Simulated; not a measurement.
`[SiH3]C1CC1` + `S=[CH][GeH3]` → `[SiH3][C](=S)[GeH3]` + `C1CC1`  (formal exchange of groups at the Si–C bond)

Computed with an electronic-structure code on PBE0-D4/def2-TZVP structures; ΔE is electronic, products minus reactants. CCSD(T)/CBS adds triple-zeta CCSD(T) − MP2 to the extrapolated MP2 energy (def2 sets, frozen cores). Functionals use def2-TZVPP. B3LYP here is the variant with VWN-RPA as its local correlation; programs differ in this. For Ge outer-core shells are correlated without core-valence functions, which leaves a few kJ/mol of doubt a bond. Scalar relativity is left out up to krypton.

`[SiH3]C1CC1`:

Z-matrix (Å, degrees):
```
Si
C 1 1.853
H 1 1.489 2 111.5
H 1 1.489 2 111.6 3 121.0
H 1 1.490 2 108.2 3 -119.5
C 2 1.509 1 119.9 3 154.3
C 2 1.509 1 119.9 3 84.9
H 2 1.086 1 116.0 3 -60.4
H 6 1.083 2 117.5 1 142.5
H 6 1.084 2 118.2 1 -1.0
H 7 1.083 2 117.5 1 -142.5
H 7 1.084 2 118.2 1 1.0
```

`S=[CH][GeH3]`:

```xyz
7

S     1.222   -2.027    0.456
C     0.057   -1.118   -0.177
Ge   -0.102    0.820    0.088
H    -0.707   -1.593   -0.799
H    -0.060    1.510   -1.286
H    -1.463    1.119    0.741
H     1.053    1.288    0.977
```

`[SiH3][C](=S)[GeH3]`:

Cartesian coordinates in Å:
```
Si 0.874 -0.176 -1.457
C 0.369 0.559 0.209
S 1.178 1.862 0.726
Ge -1.088 -0.166 1.331
H 2.326 -0.476 -1.421
H 0.112 -1.422 -1.742
H 0.585 0.826 -2.513
H -0.503 -0.483 2.714
H -1.681 -1.438 0.702
H -2.172 0.914 1.452
```

`C1CC1`:

```xyz
9

C     0.404   -0.280   -0.711
C    -0.835    0.219   -0.035
C     0.431    0.061    0.747
H     0.445   -1.325   -0.990
H     0.912    0.385   -1.399
H    -1.636   -0.487    0.145
H    -1.170    1.223   -0.264
H     0.958    0.957    1.050
H     0.492   -0.753    1.458
```

(1) Is it downhill or uphill in electronic energy at CCSD(T)/CBS, and by how much? (An estimate is asked.)

(2) What do these levels give: PBE-D4, B3LYP-D4, ωB97X-V, ωB97M-V, B2PLYP, r2SCAN, MP2/def2-TZVPP, CCSD/def2-TZVPP, CCSD(T)/def2-TZVPP, MP2/def2-QZVPP, SCS-MP2/def2-QZVPP, HF/CBS(def2)? (Best estimate.)

Largest T1 diagnostic among the species: 0.014.

Answers

(1) The calculation gave: Nearly level: ΔE = +0.03 eV.

(2) The calculation gave: PBE-D4 0.01, B3LYP-D4 0.01, ωB97X-V 0.06, ωB97M-V 0.05, B2PLYP 0.03, r2SCAN 0.03, MP2/def2-TZVPP 0.02, CCSD/def2-TZVPP 0.05, CCSD(T)/def2-TZVPP 0.03, MP2/def2-QZVPP 0.02, SCS-MP2/def2-QZVPP 0.03, HF/CBS(def2) 0.09 eV.

In def2-TZVPP, CCSD(T) changes the Hartree–Fock value by −0.05 eV (the triples alone add −0.02 eV) and MP2 changes it by −0.07 eV.

Wall-clock times of runs on species here (7 to 12 atoms): PBE-D4/def2-TZVPP single point (4 runs), 2.2 to 3.2 s each on 2 to 4 threads; B3LYP-D4/def2-TZVPP single point (4 runs), 2.9 to 6 s each on 2 to 4 threads; B97M-V/def2-TZVPP single point (3 runs), 8 to 11 s each on 2 threads; wB97M-V/def2-TZVPP single point (4 runs), 9 to 15 s each on 2 to 4 threads; MP2/def2-QZVPP single point (4 runs), 16 to 29 s each on 2 to 4 threads; CCSD(T)/def2-TZVPP single point (4 runs), 32 s to 5.3 min each on 2 to 4 threads. They ran on AMD EPYC 7B13 or Arm Neoverse V1 (where recorded). Some hosts were shared with other jobs. The program was a development build.
